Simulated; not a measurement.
Reactions of Cl₃HMoO₂, SMILES `[O]=[Mo]([OH])([Cl])([Cl])[Cl]`.

Calculated with an electronic-structure code (gas phase, PBE0-D4/def2-TZVP geometries, no zero-point term in ΔE). CCSD(T)/CBS is the MP2 limit (def2-TZVPP, def2-QZVPP) plus CCSD(T) − MP2 in def2-TZVPP, frozen cores. This one scheme is used for every species. Functionals use def2-TZVPP. Elements past krypton have def2 core potentials. For Cd, Mo outer-core shells are correlated without core-valence functions, which leaves a few kJ/mol of doubt a bond. Each species was taken in one conformer, which may not be the lowest.

```json
{"reaction": "`[O]=[Mo]([OH])([Cl])([Cl])[Cl]` + CH₃OH → `C[O][Mo](=[O])([Cl])([Cl])[Cl]` + H₂O", "MP2/CBS(def2) (kJ/mol)": "-55", "HF/CBS(def2) (kJ/mol)": "-24", "CCSD/CBS(def2) (kJ/mol)": "-41", "PBE0-D4 (kJ/mol)": "-39", "CCSD(T)/CBS(def2) (kJ/mol)": "-46"}
{"reaction": "`[O]=[Mo]([OH])([Cl])([Cl])[Cl]` + H₂O → `[O]=[Mo]([OH])([OH])([Cl])[Cl]` + HCl", "MP2/CBS(def2) (kJ/mol)": "19", "HF/CBS(def2) (kJ/mol)": "-1", "CCSD/CBS(def2) (kJ/mol)": "2", "PBE0-D4 (kJ/mol)": "3", "CCSD(T)/CBS(def2) (kJ/mol)": "4"}
{"reaction": "`[O]=[Mo]([OH])([Cl])([Cl])[Cl]` + `CC(O)([SiH3])Cl` → `[O]=[Mo]([OH])([OH])([Cl])[Cl]` + `CC([SiH3])(Cl)Cl`", "MP2/CBS(def2) (kJ/mol)": "-2", "HF/CBS(def2) (kJ/mol)": "6", "CCSD/CBS(def2) (kJ/mol)": "-7", "PBE0-D4 (kJ/mol)": "1", "CCSD(T)/CBS(def2) (kJ/mol)": "-7"}
{"reaction": "`[O]=[Mo]([OH])([Cl])([Cl])[Cl]` + `CO[SiH2]S[SiH3]` → `C[O][Mo](=[O])([Cl])([Cl])[Cl]` + `O[SiH2]S[SiH3]`", "MP2/CBS(def2) (kJ/mol)": "-48", "HF/CBS(def2) (kJ/mol)": "-28", "CCSD/CBS(def2) (kJ/mol)": "-37", "PBE0-D4 (kJ/mol)": "-36", "CCSD(T)/CBS(def2) (kJ/mol)": "-41"}
{"reaction": "`[O]=[Mo]([OH])([Cl])([Cl])[Cl]` + H–F → `[O]=[Mo]([F])([Cl])([Cl])[Cl]` + H₂O", "MP2/CBS(def2) (kJ/mol)": "-6", "HF/CBS(def2) (kJ/mol)": "-25", "CCSD/CBS(def2) (kJ/mol)": "-12", "PBE0-D4 (kJ/mol)": "-18", "CCSD(T)/CBS(def2) (kJ/mol)": "-11"}
{"reaction": "`[O]=[Mo]([OH])([Cl])([Cl])[Cl]` + H–F → `[O]=[Mo]([OH])([F])([Cl])[Cl]` + HCl", "MP2/CBS(def2) (kJ/mol)": "26", "HF/CBS(def2) (kJ/mol)": "-20", "CCSD/CBS(def2) (kJ/mol)": "0", "PBE0-D4 (kJ/mol)": "-3", "CCSD(T)/CBS(def2) (kJ/mol)": "5"}
{"reaction": "`[O]=[Mo]([OH])([Cl])([Cl])[Cl]` + `C[O][Cd][Cl]` → `C[O][Mo](=[O])([OH])([Cl])[Cl]` + `[Cl][Cd][Cl]`", "MP2/CBS(def2) (kJ/mol)": "-144", "HF/CBS(def2) (kJ/mol)": "-169", "CCSD/CBS(def2) (kJ/mol)": "-155", "PBE0-D4 (kJ/mol)": "-150", "CCSD(T)/CBS(def2) (kJ/mol)": "-153"}
{"reaction": "`[O]=[Mo]([OH])([Cl])([Cl])[Cl]` + CH₃OH → `C[O][Mo](=[O])([OH])([Cl])[Cl]` + HCl", "MP2/CBS(def2) (kJ/mol)": "-19", "HF/CBS(def2) (kJ/mol)": "-18", "CCSD/CBS(def2) (kJ/mol)": "-26", "PBE0-D4 (kJ/mol)": "-24", "CCSD(T)/CBS(def2) (kJ/mol)": "-29"}
{"reaction": "`[O]=[Mo]([OH])([Cl])([Cl])[Cl]` + HCl → `[O]=[Mo]([Cl])([Cl])([Cl])[Cl]` + H₂O", "MP2/CBS(def2) (kJ/mol)": "-31", "HF/CBS(def2) (kJ/mol)": "-3", "CCSD/CBS(def2) (kJ/mol)": "-11", "PBE0-D4 (kJ/mol)": "-13", "CCSD(T)/CBS(def2) (kJ/mol)": "-14"}
```

Largest T1 diagnostic: 0.025, for `C[O][Mo](=[O])([Cl])([Cl])[Cl]`.

Wall-clock times of runs on species here (2 to 13 atoms): CCSD(T)/def2-QZVPP single point (4 runs), 0.75 to 87 s each on 2 threads; PBE0-D4/def2-TZVPP single point (17 runs), 0.15 to 8 s each on 2 to 4 threads, plus one NVIDIA H100 GPU for 2 of the runs; MP2/def2-QZVPP single point (13 runs), 4.7 to 52 s each on 2 to 4 threads, plus one NVIDIA H100 GPU for 3 of the runs; PBE0-D4/def2-TZVP relaxation (17 runs), 0.65 s to 3.2 min each on 2 to 4 threads, plus one NVIDIA H100 GPU for 3 of the runs; PBE0-D4/def2-TZVP vibrational analysis (15 runs), 0.8 s to 3.8 min each on 2 to 4 threads, plus one NVIDIA H100 GPU for 2 of the runs; CCSD(T)/def2-TZVPP single point (17 runs), 0.25 s to 7.7 min each on 2 to 4 threads, plus one NVIDIA H100 GPU for 3 of the runs. They ran on various AMD EPYC, Arm Neoverse and Intel Xeon processors (where recorded). Some hosts and some GPUs were shared, so the times are rough. The program was a development build.
